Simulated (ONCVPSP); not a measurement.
## Configuration tests for Re (Z = 75) (ONCV)

```
Element                 : rhenium (Re)
Generator               : ONCVPSP 4.0.1
Type                    : optimised norm-conserving Vanderbilt (ONCV)
Functional              : LDA (Perdew-Wang 92)
Relativity              : scalar-relativistic
Frozen core             : [Xe] 4f14
Valence charge          : 7
Reference configuration : 5d5 6s1.75 6p0.25
Partial waves           : 6s: rc 2.35 bohr, ncon 4, nbas 7, qcut 2.6 1/bohr, local; 6p: rc 2.60 bohr, ncon 5, nbas 9, qcut 2.7 1/bohr, 2 projectors, debl 2.5 Ha; 5d: rc 2.75 bohr, ncon 4, nbas 8, qcut 5.2 1/bohr, 1 projector
Local potential         : the s channel
Core correction         : Teter function fitted to the true core (icmod 2), fcfact 0.7
```

Energies are relative to the spin-unpolarised reference configuration 5d5 6s1.75 6p0.25; without spin polarisation the order of configurations can differ from experiment. Not all tests gave a result: 1 of 4 tests not solved or not reliable.

```json
{"valence configuration": "5d5 6s2 6p0", "charge": "0", "ΔE all-electron (eV)": "-1.187", "error AE − PS (meV)": "+0.3"}
{"valence configuration": "5d5 6s1 6p0", "charge": "+1", "ΔE all-electron (eV)": "8.321", "error AE − PS (meV)": "-3.4"}
{"valence configuration": "5d5 6s0 6p0", "charge": "+2", "ΔE all-electron (eV)": "24.992", "error AE − PS (meV)": "-12"}
```

Note: ghosts flagged at negative energy: p at -267.9 eV; GHOST(+) flags only above 600 eV. A true bound ghost makes a file unfit for plane-wave use.

Time and hardware: the ONCVPSP run behind this took 4.3 s of wall time on one thread (processor not recorded).
